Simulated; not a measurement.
Ac4+, configuration [Hg] 6p(1/2: 2, 3/2: 3).

Calculated with a radial shooting solver on a logarithmic mesh with Libxc functionals: Dirac Kohn-Sham, BLYP, spin-unpolarised, spherical densities, finite nucleus; Fermi nuclear charge, rms radius 5.6697 fm.

Energy parts (eV):
| part | energy |
|---|---|
| total | -701286.22 |
| kinetic | 843602.03 |
| electron-nucleus | -1793191.05 |
| Hartree | 260563.11 |
| exchange-correlation | -12260.31 |

Orbitals (lengths in bohr, moments of r in powers of bohr; <r^-3> diverges for s and p1/2):
| orbital | occ. | eigenvalue (eV) | <r^2> | <r^-3> | <1/r> |
|---|---|---|---|---|---|
| 1s1/2 | 2 | -106801.1 | 0.0002874 | - | 115.6 |
| 2s1/2 | 2 | -19725.95 | 0.004257 | - | 29.03 |
| 2p1/2 | 2 | -19018.01 | 0.002950 | - | 29.00 |
| 2p3/2 | 4 | -15767.70 | 0.004120 | 31340 | 21.93 |
| 3s1/2 | 2 | -4944.023 | 0.02752 | - | 10.60 |
| 3p1/2 | 2 | -4618.899 | 0.02479 | - | 10.51 |
| 3p3/2 | 4 | -3876.781 | 0.03097 | 7661 | 8.649 |
| 3d3/2 | 4 | -3349.463 | 0.02334 | 1358 | 8.552 |
| 3d5/2 | 6 | -3196.319 | 0.02500 | 1065 | 8.164 |
| 4s1/2 | 2 | -1253.908 | 0.1288 | - | 4.535 |
| 4p1/2 | 2 | -1108.311 | 0.1290 | - | 4.427 |
| 4p3/2 | 4 | -918.1747 | 0.1576 | 1980 | 3.785 |
| 4d3/2 | 4 | -682.7981 | 0.1587 | 326.4 | 3.600 |
| 4d5/2 | 6 | -647.5432 | 0.1680 | 249.3 | 3.464 |
| 4f5/2 | 6 | -339.0693 | 0.1665 | 59.84 | 3.180 |
| 4f7/2 | 8 | -330.1894 | 0.1713 | 56.23 | 3.129 |
| 5s1/2 | 2 | -295.8349 | 0.5712 | - | 1.982 |
| 5p1/2 | 2 | -240.8900 | 0.6275 | - | 1.870 |
| 5p3/2 | 4 | -198.1200 | 0.7685 | 443.3 | 1.635 |
| 5d3/2 | 4 | -117.7066 | 1.010 | 58.53 | 1.406 |
| 5d5/2 | 6 | -111.4949 | 1.073 | 44.12 | 1.356 |
| 6s1/2 | 2 | -73.4712 | 2.751 | - | 0.8422 |
| 6p1/2 | 2 | -57.6151 | 3.390 | - | 0.7519 |
| 6p3/2 | 3 | -50.1001 | 4.172 | 77.30 | 0.6658 |

The highest occupied level is 6p3/2 at -50.100 eV. For comparison, the ionisation energy in NIST's Atomic Spectra Database is 55 eV (theoretical). In exact Kohn-Sham theory the highest level is minus the ionisation energy, but local and semilocal functionals leave it too shallow, through self-interaction and a potential that decays too fast; potentials with the right tail come closer.

Beside tabulated values, note that spin-unpolarised runs miss the spin-polarisation part of the exchange energy of open shells.

Time and hardware: the calculation behind this needed 0.19 s on one thread (processor not recorded).
